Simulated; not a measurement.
`CO[SiH2][AlH2]` + `NC#C[SiH3]` → `[AlH2][NH]C#C[SiH3]` + `CO[SiH3]`  (cleavage of the Al–Si bond)

Calculated with an electronic-structure code (gas phase, PBE0-D4/def2-TZVP geometries, no zero-point term in ΔE). CCSD(T)/CBS adds triple-zeta CCSD(T) − MP2 to the extrapolated MP2 energy (def2 sets, frozen cores). Functionals use def2-TZVPP. One conformer a species, not always the lowest.

(1) Is it downhill or uphill in electronic energy at CCSD(T)/CBS, and by how much? (Best estimate.)

(2) What do these levels give: PBE0-D4, CAM-B3LYP-D4, PBE0, HF/def2-SVP, CCSD(T)/def2-SVP, HF/def2-QZVPP? (Estimate.)

Largest T1 diagnostic among the species: 0.014.

Results:

(1) Computed: Downhill: ΔE = -118.6 kJ/mol.

(2) The program gave: PBE0-D4 -102.2, CAM-B3LYP-D4 -120.9, PBE0 -101.5, HF/def2-SVP -125.2, CCSD(T)/def2-SVP -123.9, HF/def2-QZVPP -127.5 kJ/mol.

At CCSD(T), def2-SVP lies −5.3 kJ/mol from the extrapolated value and def2-TZVPP −0.8 kJ/mol. From PBE to PBE0 (25 % exact exchange), in def2-TZVPP and without D4, ΔE moves by −3.6 kJ/mol. Leaving LDA and LC-ωPBE aside and taking each functional with its dispersion term where it has one, the values, not all of them listed here, spread over 23.7 kJ/mol, from B2PLYP to PBE-D4. LDA lies −3.1 kJ/mol from PBE without D4.

Wall-clock times of runs on species here (9 to 11 atoms): PBE-D4/def2-TZVPP single point (4 runs), 2.4 to 4 s each; PBE0-D4/def2-TZVP vibrational analysis (4 runs), 80 s to 3.5 min each. They ran on 2 to 4 threads of Arm Neoverse V1 (where recorded). Some hosts were shared, and the program was a development build.
